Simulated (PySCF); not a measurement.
Species: C₃H₉GeNSi.
SMILES with atom numbers: `[N:1]#[C:2][CH2:3][SiH2:4][CH2:5][GeH3:6]` (hydrogens: H7, H8 on C3; H9, H10 on Si4; H11, H12 on C5; H13, H14, H15 on Ge6)

Cartesian coordinates in Å at the PBE0-D3(BJ)/def2-SVP level; atoms count from 1:
```
atom  x, y, z in Å
N1     2.190    2.058   -0.612
C2     1.957    1.154    0.074
C3     1.609    0.000    0.875
Si4    0.579   -1.256   -0.138
C5    -0.800   -0.365   -1.032
Ge6   -2.000    0.680    0.114
H7     2.524   -0.491    1.246
H8     1.031    0.325    1.755
H9     0.049   -2.261    0.833
H10    1.503   -1.940   -1.092
H11   -1.404   -1.098   -1.592
H12   -0.353    0.322   -1.770
H13   -2.596   -0.231    1.206
H14   -3.142    1.279   -0.725
H15   -1.214    1.816    0.792
```

All values: PBE0/pcSseg-1 (PySCF, non-relativistic), on one gas-phase PBE0-D3(BJ)/def2-SVP geometry that isn't relaxed in the solvent. The solvent is an IEF-PCM continuum (cavity from Bondi-type radii × 1.2). Only the electrostatic response of the medium enters. Spin–orbit coupling is left out although an atom past zinc is present.

```json
{"run": "gas", "E − E(gas) (kcal/mol)": "0.00", "HOMO (eV)": "-8.79", "HOMO–LUMO gap (eV)": "9.10", "dipole (D)": "3.59"}
{"run": "P", "E − E(gas) (kcal/mol)": "-5.44", "HOMO (eV)": "-8.67", "HOMO–LUMO gap (eV)": "9.17", "dipole (D)": "4.55"}
{"run": "Q", "E − E(gas) (kcal/mol)": "-6.52", "HOMO (eV)": "-8.63", "HOMO–LUMO gap (eV)": "9.15", "dipole (D)": "4.77"}
```

Question: The runs were made in acetonitrile and tetrahydrofuran. Which run belongs to which solvent?

Answer: P = tetrahydrofuran, Q = acetonitrile. The dielectric constants are 7.426 (tetrahydrofuran), 35.69 (acetonitrile), and the energy falls further as ε rises. In this model the ground state sees the solvent through ε alone.

Question: How constant is the ratio of the lowering to (ε − 1)/(2ε + 1)?

Answer: 
```json
{"solvent": "tetrahydrofuran", "(ε − 1)/(2ε + 1)": "0.405", "E − E(gas) (kcal/mol)": "-5.44", "ratio (kcal/mol)": "-13.4", "polarisation term (kcal/mol)": "-6.49"}
{"solvent": "acetonitrile", "(ε − 1)/(2ε + 1)": "0.479", "E − E(gas) (kcal/mol)": "-6.52", "ratio (kcal/mol)": "-13.6", "polarisation term (kcal/mol)": "-8.06"}
```

The ratio changes by +1.5 % in size from tetrahydrofuran to acetonitrile. The polarisation term is half the interaction of the solute with the induced surface charges.

Timing: 3 timed runs behind this (PBE0/pcSseg-1 NMR shielding; inputs of 15 atoms) took 23 to 25 s of wall time each, on one thread of Arm Neoverse V2. The hosts were shared, so the times are rough.
